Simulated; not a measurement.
The structure below was handed to an optimiser as a first guess. [HfH2Cl]+, start shape: T-shaped, trans H/H.

```xyz
4

Hf    -0.7288     0.0000     0.0000
H     -0.7288     0.0000     2.1680
H     -0.7288     0.0000    -2.1680
Cl     2.1864     0.0000     0.0000
```
Charge +1, spin multiplicity 1.

Q: What does the optimisation end at, by PBE-D3(BJ)/def2-TZVP with def2 ECPs, restricted?

A: After 8 energy evaluations the energy has fallen by 422.6 kJ/mol and the intended bonds are there, in a shape that is trigonal planar. The end point (C2v): first-order saddle, 474i cm⁻¹. The lowest imaginary mode moves mainly H2, H3. The symmetry of the start probably held the run here.
Followed downhill from there, the structure relaxes by a further 54.5 kJ/mol and now the bonds are those of the previous point, in a shape that is pyramidal, angles summing to 296° (now against before: sorted bond angles differing by up to 22°). The end point (Cs): minimum.

Final distances Hf1–H2 1.799 Å, Hf1–H3 1.799 Å, Hf1–Cl4 2.233 Å; angles at Hf1 98, 98, 100°.

Spin–orbit coupling is left out, which matters for heavy atoms. Bonds are judged by distance (1.2 times the sum of covalent radii, 1.32 for bridging hydrogen, 1.5 where pieces are held stiffly; atoms across a flat four-ring of two O, N, S or halogen bridges, and doubly bridged s-block atoms, are not joined).
